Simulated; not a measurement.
The same path of CH₄GeOS (8 atoms, charge 0, multiplicity 1) was run twice with different band settings. Lost on the way: O1–C2, C2–H6. Made: O1–H6.

The calculation used RKS PBE0-D4/def2-SVP.

Relaxed end points:

```xyz
8
Properties=species:S:1:pos:R:3
O -0.831 0.278 -1.517
C -0.464 0.558 -0.215
S -1.455 -0.351 1.031
Ge 0.714 -0.672 0.755
H -0.192 0.704 -2.101
H -0.390 1.633 0.019
H 1.614 -0.229 1.913
H 1.095 -1.978 0.059
```

```xyz
8
Properties=species:S:1:pos:R:3
O -0.316 0.557 -1.944
C -0.335 0.969 0.683
S -1.215 -0.135 1.606
Ge 0.890 -0.592 0.857
H -0.251 1.263 -1.274
H -1.269 0.426 -2.011
H 1.771 -0.745 2.100
H 0.818 -1.800 -0.074
```

Common settings: movable images 7; climbing image yes; spring 5.0 eV/Å²; start path through a guess of the saddle point; force threshold 0.03 eV/Å; iteration limit 60; end points relaxed.

| run | optimiser | largest step |
| --- | --- | --- |
| 1 | quadratic models (default) | default |
| 2 | lbfgs | 0.02 Å |

Task: What does each run give, and how far can it be trusted?

Result: Run 1: converged after 16 iterations, highest image 3.248 eV above the first end. The profile has 2 maxima (images 3, 6) with wells between them (image 5): this band takes more than one step, which may be the mechanism or a detour left from its start path. Neighbouring images differ by up to 1.7 eV, so the band resolves the path poorly. A vibrational analysis at the climbing image gives one clearly imaginary mode, 1281i cm⁻¹: a first-order saddle point.
Run 2: not converged after 60 iterations, highest image 3.271 eV above the first end. The band didn't meet its force threshold, so its energies are provisional: the largest band force was still 0.25 eV/Å, and over the last iterations the top stayed at 3.27 eV.
The orbitals stay closed-shell, which can raise the energy where a bond breaks towards radicals; this wasn't checked here.

Cost: 5 timed runs behind this (1 unconverged or failed) lasted 15 s to 13 min of wall time each (median 62 s), on 2 threads of Arm Neoverse V2. For example: PBE0-D4/def2-SVP relaxation (2 runs, 8 atoms), 15 to 47 s each; PBE0-D4/def2-SVP vibrational analysis, 62 s; PBE0-D4/def2-SVP path search (8 atoms), 3.8 min. Launch command: `dft run input.yaml --threads 2 --pin off --max-ram 3072MiB --backend cpu --events-out ev --progress --plain --runs-dir out`. Each time covers all that its run computed. The hosts were shared, and the program was a development build.
